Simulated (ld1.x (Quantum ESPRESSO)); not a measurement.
Building the PAW potential for Np (BLYP, scalar-relativistic).

| Item | Value |
| --- | --- |
| Element | neptunium |
| Generator | ld1.x (Quantum ESPRESSO) 7.5 |
| Type | PAW |
| Functional | BLYP |
| Relativity | scalar-relativistic |
| Frozen core | [Xe] 4f14 5d10 |
| Valence charge | 15 |
| Reference configuration | 5f4 6s2 6p6 6d1 7s1.5 7p0 (charge +0.5) |
| Partial waves | 6s (bound): rcut 1.80, rcutus 1.85 bohr; 7s (bound): rcut 1.80, rcutus 1.85 bohr; 6p (bound): rcut 3.30, rcutus 3.50 bohr; 7p (bound, empty): rcut 3.30, rcutus 3.50 bohr; 6d (bound): rcut 3.00, rcutus 3.95 bohr; 6d channel at 1.05 Ry: rcut 3.00, rcutus 3.95 bohr; 5f (bound): rcut 1.05, rcutus 1.25 bohr; 5f channel at 0.45 Ry: rcut 1.05, rcutus 1.25 bohr |
| Local potential | all-electron potential smoothed inside 1.75 bohr (lloc = -1) |
| Core correction | Bessel-smoothed model core, default radius (core density twice the valence density) |
| Augmentation charge | BESSEL, radius 1.00 bohr |

All-electron outer shells of the reference configuration (BLYP, scalar-relativistic, ld1.x):

```csv
shell,level (eV),outermost node (bohr),outermost maximum (bohr)
5p,-220.03,0.40,0.69
5d,-107.32,0.42,0.78
6s,-52.72,0.76,1.32
6p,-26.73,0.87,1.58
5f,-6.98,0.43,1.02
7s,-6.72,1.71,3.34
6d,-4.84,1.05,2.35
7p,-3.10,2.16,4.68
```

Results:

* Configuration tests: test run stopped at test 4 of 7 (negative rho)
* Lowest eigenvalue of the overlap operator: -0.51 (p channel); it is negative, so in a basis up to 400 Ry S is not positive definite and the file is unfit for use

The ghost test of this file was not conclusive. Its overlap operator is not positive definite in a basis up to 400 Ry (lowest eigenvalue p -0.51), so the file is unfit for use: the generalised eigenproblem breaks down once the basis is large enough, and its test numbers describe a broken file.

Generation and tests took about 3 s on one core of a shared server CPU.
